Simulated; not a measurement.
Program: an electronic-structure code. Geometries: PBE0-D4/def2-TZVP. ΔE: electronic, gas phase. CCSD(T)/CBS adds triple-zeta CCSD(T) − MP2 to the extrapolated MP2 energy (def2 sets, frozen cores). This one scheme is used for every species. Functionals use def2-TZVPP. B3LYP here is the variant with VWN-RPA as its local correlation; programs differ in this. One conformer a species, not always the lowest.

Reaction (cleavage of the Si–Al bond): `[AlH2][SiH2]Cl` + `CO[SiH2]S` → `CO[SiH2]S[SiH2]Cl` + `[AlH3]`

```csv
level,ΔE (kJ/mol),difference from CCSD(T)/CBS
PBE-D4,-60.7,10.1
r2SCAN-D4,-69.1,1.7
PBE0-D4,-64.5,6.3
B3LYP-D4,-71.6,-0.8
ωB97X-V,-69.4,1.4
ωB97M-V,-76.2,-5.4
B2PLYP,-65.0,5.8
PBE,-49.6,21.2
r2SCAN,-65.9,4.9
PBE0,-54.4,16.4
B3LYP,-54.0,16.8
HF/def2-TZVPP,-61.6,9.2
MP2/def2-TZVPP,-81.8,-11.0
SCS-MP2/def2-TZVPP,-75.8,-5.0
CCSD/def2-TZVPP,-64.8,6.0
CCSD(T)/def2-TZVPP,-67.8,3.0
HF/def2-QZVPP,-61.7,9.1
MP2/def2-QZVPP,-83.5,-12.7
SCS-MP2/def2-QZVPP,-77.3,-6.5
HF/CBS(def2),-61.7,9.1
MP2/CBS(def2),-84.7,-13.9
CCSD/CBS(def2),-67.8,3.0
CCSD(T)/CBS,-70.8,0
```

Largest T1 diagnostic among the species: 0.011.

The D4 term adds −17.6 kJ/mol with B3LYP and −10.0 kJ/mol with PBE0; it sums over pairs of atoms, weighted by their polarisabilities, and B3LYP, whose exchange is more repulsive, gets the larger term. From PBE to PBE0 (25 % exact exchange), in def2-TZVPP and without D4, ΔE moves by −4.8 kJ/mol.

CCSD(T)/CBS has its own doubt, a few kJ/mol and more with outer-core shells, so smaller differences from it don't rank the levels.

Wall times of runs on species here (4 to 13 atoms): PBE-D4/def2-TZVPP single point (4 runs), 0.4 to 10 s each on 2 threads, plus one NVIDIA H100 GPU for one of the runs; PBE0-D4/def2-TZVP vibrational analysis (3 runs), 6 to 69 s each on 2 threads, plus one NVIDIA H100 GPU for one of the runs. They ran on AMD EPYC 7R13 or Arm Neoverse V1 (where recorded). Some hosts and some GPUs were shared, so the times are rough. The program was a development build.
